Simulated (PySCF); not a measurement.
Job file and geometry (Å, from GFN2-xTB) of an NMR shielding run on SMILES COC[C@@H]1CN[SiH2]C1, C5H13NOSi, PySCF, GIAO PBE0/pcSseg-1 NMR shielding, non-relativistic, gas phase; density fitting, a coarse starting grid and PySCF grid level 2 are the driver's defaults:

```
$ OMP_NUM_THREADS=1 python probes_run.py task.json out

{"job": {"kind": "nmr", "xc": "PBE0", "basis": "pcSseg-1"}, "charge": 0, "multiplicity": 1}
C      3.081894    -0.684315     0.073849
O      1.693116    -0.559048     0.203386
C      1.194325     0.634979    -0.356070
C     -0.325027     0.686803    -0.204627
C     -0.755619     0.642245     1.263299
N     -2.179924     0.375549     1.262526
Si    -2.712414    -0.581598    -0.058009
C     -1.026896    -0.466465    -0.922063
H      3.606259     0.131468     0.588758
H      3.386688    -0.682172    -0.981039
H      3.354845    -1.634512     0.528870
H      1.461330     0.685924    -1.424551
H      1.653841     1.502752     0.147036
H     -0.673002     1.632775    -0.632178
H     -0.554459     1.598490     1.758918
H     -0.188776    -0.141385     1.781370
H     -2.609977     0.403900     2.171528
H     -3.082357    -1.972653     0.233665
H     -3.813412     0.109551    -0.736287
H     -1.067565    -0.287625    -1.994210
H     -0.451790    -1.377716    -0.763601
```

Task: What does the program print?

Result: 
```
coarse grid: 17264 points
cycle   1  E = -617.1220212050  dE =  9.463e-01  |g| = 6.632e-01  |ddm| = 3.992e+00
cycle   2  E = -617.0263175006  dE =  9.570e-02  |g| = 9.636e-01  |ddm| = 1.548e+00
cycle   3  E = -617.2137549296  dE = -1.874e-01  |g| = 7.194e-02  |ddm| = 1.007e+00
cycle   4  E = -617.2144644218  dE = -7.095e-04  |g| = 3.510e-02  |ddm| = 6.868e-02
cycle   5  E = -617.2147203960  dE = -2.560e-04  |g| = 8.521e-03  |ddm| = 3.382e-02
cycle   6  E = -617.2147347107  dE = -1.431e-05  |g| = 2.360e-03  |ddm| = 9.199e-03
cycle   7  E = -617.2147358998  dE = -1.189e-06  |g| = 4.507e-04  |ddm| = 2.473e-03
final grid: 160008 points
cycle   8  E = -617.2712504084  dE = -3.912e-05  |g| = 1.165e-02  |ddm| = 2.888e-02
cycle   9  E = -617.2712284660  dE =  2.194e-05  |g| = 1.582e-02  |ddm| = 2.053e-02
cycle  10  E = -617.2712790795  dE = -5.061e-05  |g| = 1.324e-03  |ddm| = 1.218e-02
cycle  11  E = -617.2712794455  dE = -3.659e-07  |g| = 2.145e-04  |ddm| = 1.405e-03
cycle  12  E = -617.2712794542  dE = -8.696e-09  |g| = 8.065e-05  |ddm| = 3.006e-04
cycle  13  E = -617.2712794555  dE = -1.362e-09  |g| = 2.502e-05  |ddm| = 8.640e-05
cycle  14  E = -617.2712794557  dE = -1.419e-10  |g| = 2.883e-06  |ddm| = 2.289e-05
converged SCF energy = -617.2712794557

GIAO shielding tensors (ppm)
atom      isotropic    diamagn.    paramagn.     s11        s22        s33       span
  0 C      125.606     241.450    -115.844     94.076     98.422    184.321     90.245
  1 O      316.788     400.751     -83.963    297.383    304.343    348.637     51.254
  2 C      109.639     246.237    -136.598     80.607     97.012    151.300     70.693
  3 C      143.948     249.515    -105.567    132.664    141.482    157.699     25.035
  4 C      135.265     247.578    -112.313    107.560    134.314    163.920     56.360
  5 N      246.502     322.159     -75.657    193.295    232.365    313.846    120.550
  6 Si     373.932     879.722    -505.790    330.044    361.282    430.469    100.424
  7 C      174.631     252.182     -77.552    151.578    173.281    199.033     47.455
  8 H       28.379      27.833       0.545     24.264     25.914     34.958     10.694
  9 H       28.390      28.008       0.382     24.326     26.007     34.838     10.512
 10 H       27.753      28.132      -0.379     23.515     25.146     34.597     11.083
 11 H       28.232      32.206      -3.974     24.305     27.978     32.412      8.107
 12 H       28.183      32.006      -3.823     24.251     28.008     32.289      8.039
 13 H       29.698      33.089      -3.391     26.233     26.865     35.997      9.764
 14 H       28.590      31.418      -2.828     22.989     28.281     34.498     11.509
 15 H       28.421      32.606      -4.186     22.425     28.540     34.298     11.873
 16 H       31.918      30.464       1.454     21.874     29.017     44.864     22.990
 17 H       26.768      28.553      -1.785     23.548     23.961     32.796      9.248
 18 H       26.772      28.480      -1.708     22.869     24.066     33.380     10.511
 19 H       31.010      31.492      -0.482     26.562     27.766     38.702     12.139
 20 H       30.216      32.457      -2.242     24.530     30.235     35.882     11.352
```

Task: Turn these shieldings into chemical shifts. Scale: TMS for ¹³C (σref 186.93) and ²⁹Si (σref 349.16) and ¹H (σref 31.72); ¹⁷O (σref 336.08) against H2O; ¹⁵N (σref 267.73) vs NH3 (reference shieldings calculated alike).

Result: Averaging equivalent atoms: C 2: 77.3; C 0: 61.3; C 4: 51.7; C 3: 43.0; C 7: 12.3; O 1: 19.3; N 5: 21.2; Si 6: -24.8; H 17: 4.95; H 18: 4.95; H 8/9/10: 3.54; H 12: 3.53; H 11: 3.49; H 15: 3.30; H 14: 3.13; H 13: 2.02; H 20: 1.50; H 19: 0.71; H 16: -0.20 ppm. Experimental scales use liquid or dissolved standards, which lie at an offset from isolated NH3 (liquid NH3: subtract about 20 ppm) and H2O (liquid H2O: subtract about 36 ppm).

Size and cost of the density-fitted run: 208 basis functions, 72 s wall time on 1 thread of an Arm Neoverse N1, shared host; peak memory 1 GiB.
